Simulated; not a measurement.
Reactions of CH$_{4}$OS$_{2}$Si (`SS[SiH]1CO1`).

Calculated with an electronic-structure code (gas phase, PBE0-D4/def2-TZVP geometries, no zero-point term in ΔE). CBS: MP2 limit from def2 TZ/QZ plus the TZ coupled-cluster correction, frozen cores. This one scheme is used for every species, atoms too. DFT in def2-TZVPP. Open shells (•) are unrestricted, without spin–orbit coupling. Spin–orbit coupling would lower the free atoms: a little for C, O, S, Si. Elements past krypton have def2 core potentials. For I, Te outer-core shells are correlated without core-valence functions, so the limit isn't a true one: a few kJ/mol of doubt a bond, and 10 to 20 or more in all where bonds break to atoms. One conformer a species, not always the lowest.

```json
{"reaction": "`SS[SiH]1CO1` + H₂S → `S[SiH]1CO1` + `SS`", "CCSD(T)/CBS(def2) (kcal/mol)": "0.9"}
{"reaction": "`SS[SiH]1CO1` + H–F → `F[SiH]1CO1` + `SS`", "CCSD(T)/CBS(def2) (kcal/mol)": "?"}
{"reaction": "`SS[SiH]1CO1` + HI → `I[SiH]1CO1` + `SS`", "CCSD(T)/CBS(def2) (kcal/mol)": "?"}
{"reaction": "`SS[SiH]1CO1` + `CSS` → `S[SiH]1CO1` + `CSSS`", "CCSD(T)/CBS(def2) (kcal/mol)": "-5.2"}
{"reaction": "`SS[SiH]1CO1` + `N[SiH3]` → `[SiH3]N[SiH]1CO1` + `SS`", "CCSD(T)/CBS(def2) (kcal/mol)": "-3.4"}
{"reaction": "`SS[SiH]1CO1` + H₂Te → `[TeH][SiH]1CO1` + `SS`", "CCSD(T)/CBS(def2) (kcal/mol)": "0.0"}
{"reaction": "`SS[SiH]1CO1` + `[SiH3]S` → `[SiH3]S[SiH]1CO1` + `SS`", "CCSD(T)/CBS(def2) (kcal/mol)": "?"}
{"reaction": "`SS[SiH]1CO1` → C• + 4 H• + O• + 2 S• + Si•", "CCSD(T)/CBS(def2) (kcal/mol)": "732.0"}
{"reaction": "`SS[SiH]1CO1` + `CB(O)S` → `CB(O)[SiH]1CO1` + `SSS`", "CCSD(T)/CBS(def2) (kcal/mol)": "43.0"}
{"reaction": "`SS[SiH]1CO1` + `N[SiH2]I` → `I[SiH]1CO1` + `N[SiH2]SS`", "CCSD(T)/CBS(def2) (kcal/mol)": "1.0"}
```

Task: Fill in the missing values. (Estimate.)

Result: the program gave: `SS[SiH]1CO1` + H–F → `F[SiH]1CO1` + `SS`: -17.0 kcal/mol; `SS[SiH]1CO1` + HI → `I[SiH]1CO1` + `SS`: -5.4 kcal/mol; `SS[SiH]1CO1` + `[SiH3]S` → `[SiH3]S[SiH]1CO1` + `SS`: -1.0 kcal/mol.

Largest T1 diagnostic: 0.015, for `CB(O)[SiH]1CO1`.

Wall times of runs on species here (2 to 13 atoms): PBE0-D4/def2-TZVPP single point (21 runs), 0.15 to 4.6 s each; PBE0-D4/def2-TZVP relaxation (21 runs), 0.6 to 78 s each; CCSD(T)/def2-TZVPP single point (21 runs), 0.25 s to 19 min each; PBE0-D4/def2-TZVP vibrational analysis (18 runs), 1.2 s to 4.4 min each. They ran on 2 to 4 threads of various AMD EPYC, Arm Neoverse and Intel Xeon processors (where recorded). Some hosts were shared, and the program was a development build.
